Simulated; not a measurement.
**Ligand exchange: C4H10 + InH2I → C3H7I + InH2(CH3)**

Species: C4H10 (isobutane) `CC(C)C`, singlet; InH2I `[InH2][I]`, singlet; C3H7I `CC(C)I`, singlet; InH2(CH3), singlet. The partners trade CH3 for I: C–CH3 and In–I bonds give way to C–I and In–CH3.

Shapes, held fixed at every level: PBE0-D4/def2-TZVP. Programs: an electronic-structure code. Electronic energies: no zero-point or thermal term.

(1) Estimate ΔE of this reaction.

Results:

(1) The highest level, CCSD(T)/def2-TZVPP, gives ΔE = +168.3 kJ/mol; the levels span +167.4 to +219.0. The column of differences is taken from that level and isn't an error. No measured value is set beside it here. For atoms past krypton def2 sets carry core potentials with scalar relativity. Outer-core shells of I, In are correlated in most correlated rows, in sets that cover them unevenly. Core time is wall time times threads, on shared x86 and Arm servers, and rough.

```
                level                   kind  ΔE (kJ/mol)  less CCSD(T)/def2-TZVPP core time (sum over the molecules)
          HF/def2-SVP           Hartree–Fock       +219.0                    +50.7                                  –
     SPW92/def2-TZVPP                    LDA       +172.7                     +4.4                               12 s
  B3LYP-D4/def2-TZVPP          global hybrid       +173.4                     +5.1                               37 s
  BHLYP-D4/def2-TZVPP          global hybrid       +187.2                    +18.9                               29 s
   PBE0-D4/def2-TZVPP          global hybrid       +178.4                    +10.1                               24 s
r2SCAN0-D4/def2-TZVPP          global hybrid       +185.0                    +16.7                               40 s
       MP2/def2-TZVPP    perturbation theory       +167.4                     -0.9                                  –
   CCSD(T)/def2-TZVPP  coupled cluster or CI       +168.3                      0.0                             14 min
```

Cost: 31 timed runs behind this (inputs of 4 to 14 atoms) needed 0.7 s to 2.6 min of wall time each (median 2.5 s), on 2 to 4 threads of Arm Neoverse V2 or Intel Xeon 6975P-C (where recorded). For example: PBE0-D4/def2-TZVPP single point (4 runs), 1.4 to 3 s each; BHLYP-D4/def2-TZVPP single point (4 runs), 1.5 to 3.2 s each; r2SCAN0-D4/def2-TZVPP single point (4 runs), 2.2 to 5.5 s each; PBE0-D4/def2-TZVP vibrational analysis (3 runs), 18 s to 2 min each. The times give a sense of scale, and aren't a controlled comparison. Some hosts were shared with other jobs. The program was a development build.
